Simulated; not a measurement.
Geometry (Å), basis def2-TZVPP:
```xyz
3

Ga     0.84162     0.39348     0.27559
I     -0.57028     1.57854    -1.50882
I      0.07801    -1.80869     1.34762
```

Output of a run of the program:

```
WARN dft: RAYON_NUM_THREADS=1 ignored (pool sized by the plan → 1); use --threads N
Functional definition: HF
integrals: 0.12 GiB planned
702 factors; integrals over basis functions are off by at most 5.5e-1 eV
527 factors; integrals over basis functions are off by at most 1.3e2 eV
mean field: 0.74 GiB planned
mean field evaluation 1: about -68480.9893 eV, gradient 1.0e1 eV
mean field evaluation 2: about -68481.7984 eV, gradient 8.6e0 eV
mean field evaluation 4: about -68482.1628 eV, gradient 1.1e0 eV
mean field evaluation 8: about -68482.2031 eV, gradient 1.7e-6 eV
mean field -68482.20305958 eV, -2516.6745435352 hartree, gradient 1.7e-6 eV, S^2 0.769315; 0 other end points of the search recorded, 0 dependent functions left out
32 core orbitals not correlated
reference -68482.20305958 eV, -2516.6745435352 hartree; 9, 8 occupied and 107, 108 virtual orbitals, 527 factors
second order -8.68006922 eV of doubles, -0.00000000 eV of singles
Total energy: -68490.88312880 eV, -2516.9935301955 hartree
```

Task: Write an input that produces this run.

Result: One answer among several that fit: 
```yaml
crystal:
  periodic: [false, false, false]
  atoms:
    - {symbol: Ga, position_ang: [0.84161737, 0.39348325, 0.27558982]}
    - {symbol: I, position_ang: [-0.57027994, 1.57854338, -1.50881812]}
    - {symbol: I, position_ang: [0.07801318, -1.80869395, 1.34762407]}
basis:
  gaussian:
    orbitals: def2-TZVPP
    fitting: {mean_field: def2-universal-jkfit, correlation: def2-TZVPP-RIFIT.json}
magnetization: {spin_polarized: true, initial_magnetization: 1}
correlation: {method: mp2, electrons: outside_noble_gas}
``` A basis named .json is the Basis Set Exchange file of that set.

Keys are those of the program.
